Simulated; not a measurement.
Valence configurations of Bk (all share [Rn]). Calculated with a radial shooting solver on a logarithmic mesh with Libxc functionals: Dirac Kohn-Sham, PBE, spin-unpolarised, spherical densities, finite nucleus; open shells are shared between the two j in proportion to 2j + 1; Fermi nuclear charge, rms radius 5.82 fm (estimated from 0.836 A^(1/3) + 0.57 fm). Energies are relative to 5f9 7s2; eigenvalues in eV.

valence,E (eV),e(5f5/2),e(5f7/2),e(6d3/2),e(6d5/2),e(7p1/2)
5f9 7s2,0.000,-4.312,-2.859,-,-,-
5f9 6d0.5 7s1.5,1.502,-4.161,-2.709,-1.145,-0.761,-
5f9 7s1.5 7p0.5,1.523,-5.168,-3.712,-,-,-1.757
5f8.5 7s2 7p0.5,1.899,-7.521,-6.014,-,-,-1.993
5f9 6d1 7s1,3.007,-4.069,-2.618,-1.139,-0.769,-
5f8 6d1 7s2,3.984,-8.290,-6.739,-2.300,-1.715,-
5f8 7s2 7p1,5.165,-10.869,-9.310,-,-,-2.606
5f9 7p2,6.480,-7.430,-5.968,-,-,-2.790
5f8 6d1 7s1 7p1,7.523,-9.824,-8.270,-3.496,-2.845,-2.403
5f7 6d1 7s2 7p1,12.996,-15.028,-13.374,-5.230,-4.367,-2.813

NIST lists [Rn] 5f9 7s2 as the ground configuration; this level of theory agrees among the configurations tried. The energies are those of spherical spin-averaged densities, not of single terms.

Cost: 10 timed runs behind this took 0.16 to 0.18 s of wall time each (median 0.17 s), on one thread (processor not recorded).
